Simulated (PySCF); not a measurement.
**MP2, SCS-MP2 and SOS-MP2 from spin components**

System: C2H9N2 (SMILES NCC[NH3+]), charge +1, singlet, geometry from GFN2-xTB. Level: MP2/STO-3G (PySCF). Sums are taken with unrounded values, so a last digit can differ.

The PySCF input:
```python
from pyscf import gto, scf, mp

mol = gto.Mole()
mol.atom = '''
    N     1.80377605    0.40669877    0.41079244
    C     0.55525961    0.53578980   -0.30341136
    C    -0.37188673   -0.57391230    0.21204955
    N    -1.78540787   -0.35062301   -0.21229831
    H     2.34747377   -0.38485303    0.08846894
    H     2.37583945    1.23615333    0.32453696
    H     0.12800891    1.51067895   -0.04940094
    H     0.64176341    0.47195667   -1.40161486
    H    -0.03979645   -1.54436968   -0.15816924
    H    -0.31610495   -0.58094099    1.30137567
    H    -2.39829861   -1.09756326    0.13845438
    H    -2.11999881    0.55092376    0.15401811
    H    -1.84770119   -0.32578111   -1.23895708
'''
mol.basis = 'sto-3g'
mol.charge = 1
mol.verbose = 4
mol.build()

mf = scf.RHF(mol)
mf.kernel()

pt = mp.MP2(mf)
pt.kernel()
print('E(MP2) = %.10f' % pt.e_tot)
```

It gave an SCF energy of -187.351997 Eh, a same-spin correlation energy of -0.022837 Eh and an opposite-spin one of -0.182908 Eh.

Work out the MP2, SCS-MP2 (6/5 and 1/3) and SOS-MP2 (1.3 and 0) correlation and total energies.

MP2: -0.182908 + (-0.022837) = -0.205745 Eh, total -187.557742 Eh, as the program printed. SCS-MP2: 1.2 × (-0.182908) + (-0.022837)/3 = -0.227102 Eh, total -187.579099 Eh. SOS-MP2: 1.3 × (-0.182908) = -0.237780 Eh, total -187.589778 Eh. Opposite spins carry 89 % of the MP2 correlation; same-spin pairs are already kept apart by exchange.
